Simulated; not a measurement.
The numbers below are computed, except where a source is named.
Species: the rutherfordium ion Rf3+. Configuration: [Rn] 5f14 7s1.

Code: a radial shooting solver on a logarithmic mesh with Libxc functionals. Model: Dirac Kohn-Sham, PBE, spin-unpolarised, spherical densities, point nucleus.

Energy parts (hartree):
total: -38777.3525
kinetic: 52041.2366
electron-nucleus: -104262.8153
Hartree: 14050.3009
exchange-correlation: -606.0746

Orbitals (lengths in bohr, moments of r in powers of bohr):
[
 {"orbital": "1s1/2", "occ.": "2", "eigenvalue (hartree)": "-5799.540", "<r>": "0.01119", "small-component weight": "1.72e-01"},
 {"orbital": "2s1/2", "occ.": "2", "eigenvalue (hartree)": "-1138.579", "<r>": "0.04609", "small-component weight": "4.17e-02"},
 {"orbital": "2p1/2", "occ.": "2", "eigenvalue (hartree)": "-1100.966", "<r>": "0.03659", "small-component weight": "4.18e-02"},
 {"orbital": "2p3/2", "occ.": "4", "eigenvalue (hartree)": "-835.9841", "<r>": "0.04864", "small-component weight": "3.32e-02"},
 {"orbital": "3s1/2", "occ.": "2", "eigenvalue (hartree)": "-298.9009", "<r>": "0.1211", "small-component weight": "1.45e-02"},
 {"orbital": "3p1/2", "occ.": "2", "eigenvalue (hartree)": "-282.0421", "<r>": "0.1129", "small-component weight": "1.45e-02"},
 {"orbital": "3p3/2", "occ.": "4", "eigenvalue (hartree)": "-219.0407", "<r>": "0.1344", "small-component weight": "1.19e-02"},
 {"orbital": "3d3/2", "occ.": "4", "eigenvalue (hartree)": "-194.1653", "<r>": "0.1151", "small-component weight": "1.18e-02"},
 {"orbital": "3d5/2", "occ.": "6", "eigenvalue (hartree)": "-182.5021", "<r>": "0.1211", "small-component weight": "1.12e-02"},
 {"orbital": "4s1/2", "occ.": "2", "eigenvalue (hartree)": "-82.19226", "<r>": "0.2607", "small-component weight": "5.51e-03"},
 {"orbital": "4p1/2", "occ.": "2", "eigenvalue (hartree)": "-74.38012", "<r>": "0.2574", "small-component weight": "5.40e-03"},
 {"orbital": "4p3/2", "occ.": "4", "eigenvalue (hartree)": "-56.97799", "<r>": "0.2977", "small-component weight": "4.42e-03"},
 {"orbital": "4d3/2", "occ.": "4", "eigenvalue (hartree)": "-45.16234", "<r>": "0.2904", "small-component weight": "4.20e-03"},
 {"orbital": "4d5/2", "occ.": "6", "eigenvalue (hartree)": "-42.16195", "<r>": "0.3016", "small-component weight": "3.98e-03"},
 {"orbital": "4f5/2", "occ.": "6", "eigenvalue (hartree)": "-26.59673", "<r>": "0.2827", "small-component weight": "3.63e-03"},
 {"orbital": "4f7/2", "occ.": "8", "eigenvalue (hartree)": "-25.74426", "<r>": "0.2880", "small-component weight": "3.54e-03"},
 {"orbital": "5s1/2", "occ.": "2", "eigenvalue (hartree)": "-20.25170", "<r>": "0.5250", "small-component weight": "1.97e-03"},
 {"orbital": "5p1/2", "occ.": "2", "eigenvalue (hartree)": "-16.97008", "<r>": "0.5390", "small-component weight": "1.86e-03"},
 {"orbital": "5p3/2", "occ.": "4", "eigenvalue (hartree)": "-12.30932", "<r>": "0.6225", "small-component weight": "1.47e-03"},
 {"orbital": "5d3/2", "occ.": "4", "eigenvalue (hartree)": "-7.63756", "<r>": "0.6733", "small-component weight": "1.24e-03"},
 {"orbital": "5d5/2", "occ.": "6", "eigenvalue (hartree)": "-6.95958", "<r>": "0.7009", "small-component weight": "1.16e-03"},
 {"orbital": "6s1/2", "occ.": "2", "eigenvalue (hartree)": "-3.87439", "<r>": "1.138", "small-component weight": "4.97e-04"},
 {"orbital": "6p1/2", "occ.": "2", "eigenvalue (hartree)": "-2.85520", "<r>": "1.251", "small-component weight": "4.07e-04"},
 {"orbital": "6p3/2", "occ.": "4", "eigenvalue (hartree)": "-2.08294", "<r>": "1.504", "small-component weight": "2.79e-04"},
 {"orbital": "5f5/2", "occ.": "6", "eigenvalue (hartree)": "-1.73053", "<r>": "0.9225", "small-component weight": "6.95e-04"},
 {"orbital": "5f7/2", "occ.": "8", "eigenvalue (hartree)": "-1.62025", "<r>": "0.9502", "small-component weight": "6.61e-04"},
 {"orbital": "7s1/2", "occ.": "1", "eigenvalue (hartree)": "-1.02914", "<r>": "2.706", "small-component weight": "9.12e-05"}
]

The highest occupied level is 7s1/2 at -28.004 eV. The density falls to 0.001 e/bohr^3 at r = 3.81 bohr. Summed over all electrons, <r^2> = 51.26 bohr^2, which gives a Langevin (diamagnetic) susceptibility term of -40.6 x 10^-6 cm^3/mol.

Run time: the calculation behind this took 0.3 s (wall time) on one thread (processor not recorded).
